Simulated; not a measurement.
A set of 12 reactions (carbene extrusion), with CCSD(T)/CBS values in kJ/mol:

```tsv
reaction	ΔE
`CCOBCl` → `COBCl` + `[CH2]` (triplet)	449.5
`C[CH](S)[Zn][F]` → `[CH2]` (triplet) + `[F][Zn][CH2]S`	429.3
`CC(F)CCl` → `CC(F)Cl` + `[CH2]` (triplet)	437.7
`F[CH2][SnH2][SH]` → `[CH2]` (triplet) + `[F][SnH2][SH]`	287.3
`C[O][In]([OH])[Br]` → `[CH2]` (triplet) + `[OH][In]([OH])[Br]`	373.4
`C[OH+][Al-]([F])([F])[F]` → `[CH2]` (triplet) + `[OH2+][Al-]([F])([F])[F]`	392.5
`C[SiH2][AlH][CH2]O` → `[CH2]` (triplet) + `C[SiH2][AlH][OH]`	216.8
`[CH3][MgH]` → `[CH2]` (triplet) + `[MgH2]`	468.0
`C[S][Mg][F]` → `[CH2]` (triplet) + `[F][Mg][SH]`	403.2
`C[CH2][Al]([Cl])[Cl]` → `[CH3][Al]([Cl])[Cl]` + `[CH2]` (triplet)	419.2
`CC1(C)BN1` → `CC1BN1` + `[CH2]` (triplet)	446.2
`CB/C=C/O` → `[CH2]` (triplet) + `B/C=C/O`	470.0
```

Calculated with an electronic-structure code (gas phase, PBE0-D4/def2-TZVP geometries, no zero-point term in ΔE). CCSD(T)/CBS is the MP2 limit (def2-TZVPP, def2-QZVPP) plus CCSD(T) − MP2 in def2-TZVPP, frozen cores. This one scheme is used for every species. Double bonds are as drawn, so ΔE can hold a change between cis and trans. DFT in def2-TZVPP. B3LYP here is the variant with VWN-RPA as its local correlation; programs differ in this. Triplets are unrestricted, without spin–orbit coupling. def2 core potentials past Kr. For Br, In, Mg, Sn outer-core shells are correlated without core-valence functions, which leaves a few kJ/mol of doubt a bond. Scalar relativity is left out up to krypton. Each species was taken in one conformer, which may not be the lowest.

Q: Give the mean, mean absolute and largest difference (level minus CCSD(T)/CBS, kJ/mol) for: r2SCAN-D4, PBE0-D4, B3LYP-D4, ωB97X-V, ωB97M-V, B3LYP, HF/def2-TZVPP, SCS-MP2/def2-TZVPP, CCSD/def2-TZVPP, HF/def2-QZVPP, MP2/def2-QZVPP, SCS-MP2/def2-QZVPP, MP2/CBS(def2), CCSD/CBS(def2). (Best estimate.)

A: the program gave:
```json
{"level": "r2SCAN-D4", "mean": "-22.9", "mean absolute": "22.9", "largest": "-28.4"}
{"level": "PBE0-D4", "mean": "-1.9", "mean absolute": "4.0", "largest": "-9.1"}
{"level": "B3LYP-D4", "mean": "-6.4", "mean absolute": "6.4", "largest": "-13.4"}
{"level": "ωB97X-V", "mean": "10.8", "mean absolute": "10.8", "largest": "17.8"}
{"level": "ωB97M-V", "mean": "2.5", "mean absolute": "3.0", "largest": "8.3"}
{"level": "B3LYP", "mean": "-15.9", "mean absolute": "15.9", "largest": "-21.7"}
{"level": "HF/def2-TZVPP", "mean": "-147.9", "mean absolute": "147.9", "largest": "-160.6"}
{"level": "SCS-MP2/def2-TZVPP", "mean": "1.5", "mean absolute": "2.3", "largest": "4.1"}
{"level": "CCSD/def2-TZVPP", "mean": "-22.3", "mean absolute": "22.3", "largest": "-26.7"}
{"level": "HF/def2-QZVPP", "mean": "-148.1", "mean absolute": "148.1", "largest": "-160.2"}
{"level": "MP2/def2-QZVPP", "mean": "6.2", "mean absolute": "6.4", "largest": "10.2"}
{"level": "SCS-MP2/def2-QZVPP", "mean": "8.9", "mean absolute": "8.9", "largest": "11.0"}
{"level": "MP2/CBS(def2)", "mean": "11.0", "mean absolute": "11.0", "largest": "16.3"}
{"level": "CCSD/CBS(def2)", "mean": "-11.3", "mean absolute": "11.3", "largest": "-12.7"}
```

The largest T1 diagnostic in the set is 0.016, for `[F][Zn][CH2]S` (customary mark 0.02).

CCSD(T)/CBS is a level of theory with its own doubt, and the functionals carry their triple-zeta basis error, so these figures describe this set and don't rank the functionals.

Wall times of runs on species here (3 to 14 atoms): PBE0-D4/def2-TZVPP single point (25 runs), 0.41 to 12 s each on 2 to 4 threads; r2SCAN-D4/def2-TZVPP single point (25 runs), 0.76 to 11 s each on 2 to 4 threads; wB97X-V/def2-TZVPP single point (25 runs), 0.96 to 18 s each on 2 to 4 threads; wB97M-V/def2-TZVPP single point (25 runs), 1.3 to 28 s each on 2 to 4 threads; PBE0-D4/def2-TZVP relaxation (25 runs), 1.1 s to 2.2 min each on 2 to 4 threads, plus one NVIDIA H100 GPU for 3 of the runs; PBE0-D4/def2-TZVP vibrational analysis (18 runs), 1.9 s to 3.2 min each on 2 to 4 threads. They ran on various AMD EPYC, Arm Neoverse and Intel Xeon processors (where recorded). Some hosts and some GPUs were shared with other jobs. The program was a development build.
